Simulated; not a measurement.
All-electron atom: Cu+ in [Ar] 3d(3/2: 4, 5/2: 5) 4p(1/2: 1, 3/2: 0) (not the ground configuration). All-electron calculation, Dirac Kohn-Sham, relativistic LDA (MacDonald-Vosko exchange, VWN5 correlation), spin-unpolarised, spherical densities, finite nucleus; Fermi nuclear charge, rms radius 3.8823 fm. Program: a radial shooting solver on a logarithmic mesh with Libxc functionals.

Spin-orbit splittings of the eigenvalues, e(l+1/2) - e(l-1/2), with zeta = 2 splitting/(2l+1) and mean radii in bohr:

shell  occ.  splitting (eV)  zeta (eV)  <r> j=l-1/2  <r> j=l+1/2
2p        6           20.36      13.57       0.2045       0.2078
3p        6           2.608      1.739       0.7390       0.7496
3d        9          0.2990     0.1196       0.9309       0.9377
4p        1          0.1269    0.08458        3.074        3.110

The run behind this took 0.16 s of wall time on one thread (processor not recorded).
